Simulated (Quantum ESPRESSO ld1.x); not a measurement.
All-electron atom: the astatine ion At7+ in [Xe] 4f14 5d10. Method: Dirac Kohn-Sham, LDA (Slater exchange, VWN5 correlation), spin-unpolarised, spherical densities, point nucleus; computed with ld1.x of Quantum ESPRESSO 7.5.

Spin-orbit splittings of the eigenvalues, e(l+1/2) - e(l-1/2), with zeta = 2 splitting/(2l+1) and mean radii in bohr:

| shell | occ. | splitting (eV) | zeta (eV) | <r> j=l-1/2 | <r> j=l+1/2 |
|---|---|---|---|---|---|
| 2p | 6 | 2598 | 1732 | 0.05197 | 0.06127 |
| 3p | 6 | 585.6 | 390.4 | 0.1560 | 0.1729 |
| 3d | 10 | 123.2 | 49.28 | 0.1498 | 0.1549 |
| 4p | 6 | ? | ? | 0.3633 | 0.3985 |
| 4d | 10 | 27.33 | 10.93 | 0.4001 | 0.4111 |
| 4f | 14 | 6.510 | 1.860 | 0.4145 | 0.4204 |
| 5p | 6 | 30.46 | 20.31 | 0.8301 | 0.9132 |
| 5d | 10 | 4.208 | 1.683 | 1.066 | 1.096 |
| 6p | 0 | 6.471 | 4.314 | 1.840 | 1.983 |

Estimate the 4p splitting.

Answer. 146.6 eV (zeta = 97.71 eV).

Timing: the calculation behind this needed 1.5 s on one thread (processor not recorded).
